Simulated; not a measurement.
Computed with an electronic-structure code on PBE0-D4/def2-TZVP structures; ΔE is electronic, products minus reactants. CBS: MP2 limit from def2 TZ/QZ plus the TZ coupled-cluster correction, frozen cores. This one scheme is used for every species. DFT in def2-TZVPP. Each species was taken in one conformer, which may not be the lowest.

Reaction (substitution at a C–C bond): `BCCBC` + CH₃OH → `CBCOC` + `BC`

```csv
level,ΔE (eV)
r2SCAN-D4,0.16
PBE0-D4,0.19
ωB97M-V,0.17
CCSD/def2-TZVPP,0.20
```

(1) What does CCSD(T)/CBS give? (Best estimate.)

Largest T1 diagnostic among the species: 0.010.

Answers

(1) The program gave: +0.24 eV. The listed levels differ from it by -0.08, -0.05, -0.07, -0.04 eV.

In def2-TZVPP, CCSD(T) changes the Hartree–Fock value by +0.15 eV (the triples alone add +0.01 eV) and MP2 changes it by +0.20 eV. The D4 term adds +0.03 eV with B3LYP and +0.02 eV with PBE0; it sums over pairs of atoms, weighted by their polarisabilities, and B3LYP, whose exchange is more repulsive, gets the larger term.

B3LYP here is the variant with VWN-RPA as its local correlation; programs differ in this.

CCSD(T)/CBS has its own doubt, a few kJ/mol and more with outer-core shells, so smaller differences from it don't rank the levels.

Wall times of runs on species here (6 to 15 atoms): PBE0-D4/def2-TZVPP single point (4 runs), 1.2 to 3.3 s each; CCSD(T)/def2-TZVPP single point (4 runs), 6.5 s to 14 min each. They ran on 2 to 4 threads of Arm Neoverse V1 or Arm Neoverse V2 (where recorded). Some hosts were shared with other jobs. The program was a development build.
